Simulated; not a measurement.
`CN1BC1` + `CPC` → `CP(C)C` + `B1CN1` at 700 K and 1 bar (substitution at a C–N bond).

Computed with an electronic-structure code on PBE0-D4/def2-TZVP structures; ΔE is electronic, products minus reactants. CBS: MP2 limit from def2 TZ/QZ plus the TZ coupled-cluster correction, frozen cores. This one scheme is used for every species.

```csv
species,CCSD(T)/CBS energy (Eh),H − E (kJ/mol),S (J/(mol·K))
`CN1BC1`,-159.17491,276.8,379.1
`CPC`,-421.25490,281.6,385.8
`CP(C)C`,-460.52592,375.5,438.4
`B1CN1`,-119.91915,185.9,321.1
```

H − E and S are ideal-gas, rigid-rotor, harmonic terms from PBE0-D4/def2-TZVP. 1 Eh = 2625.50 kJ/mol, R = 8.31446 J/(mol·K).

Question: By hand: ΔE, ΔH, ΔS and ΔG.

Answer: ΔE = (-460.52592) + (-119.91915) − (-159.17491) − (-421.25490) = -0.01526 Eh = -40.1 kJ/mol. Δ(H − E) = 375.5 + 185.9 − 276.8 − 281.6 = 3.0, so ΔH = -37.1 kJ/mol. ΔS = 438.4 + 321.1 − 379.1 − 385.8 = -5.4 J/(mol·K). ΔG = -37.1 − 700 × (-5.4)/1000 = -33.3 kJ/mol.

Question: By hand: the equilibrium constant, and the temperature at which ΔG would vanish if ΔH and ΔS stayed fixed.

Answer: log₁₀ K = −ΔG/(RT ln 10) = 2.5. ΔG = 0 at ΔH/ΔS = 6870 K, far beyond where these terms or the molecules hold.

The number of gas molecules stays the same, so ΔS is small and ΔH decides. A doubt of 5 kJ/mol in ΔE shifts log₁₀ K by 0.4 here. These are equilibria of isolated gas molecules and say nothing of rates. Largest T1 diagnostic: 0.013 (customary marks: 0.02 for closed shells, 0.045 for open ones).

Wall-clock times of runs on species here (7 to 13 atoms): PBE0-D4/def2-TZVP relaxation (4 runs), 7 to 16 s each; PBE0-D4/def2-TZVP vibrational analysis (4 runs), 29 s to 2.4 min each. They ran on 2 to 4 threads of various Arm Neoverse and Intel Xeon processors. The hosts were shared, and the program was a development build.
